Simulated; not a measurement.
A geometry relaxed with PBE0-D3(BJ)/def2-TZVP run with an electronic-structure code, charge 0, multiplicity 1:

```xyz
7

N      2.7254    -0.9295     0.5459
C      1.7841    -0.4195     0.0492
C      0.7768     0.1897    -0.5947
Si    -0.9744     0.3129    -0.0430
H     -1.2509     0.1937     1.4124
H     -1.4769    -0.8900    -0.7727
H     -1.5842     1.5427    -0.5972
```

Question: Write the SMILES and the bond lengths and angles.

Answer: `N#C[C][SiH3]`
Bonds (Å): N1–C2 1.180, C2–C3 1.342, C3–Si4 1.840, Si4–H5 1.486, Si4–H6 1.494, Si4–H7 1.480. Bond angles (°): N1–C2–C3 175.5, C2–C3–Si4 126.9, C3–Si4–H5 117.7, C3–Si4–H6 96.9, C3–Si4–H7 109.6, H5–Si4–H6 110.6, H5–Si4–H7 110.9, H6–Si4–H7 110.3.
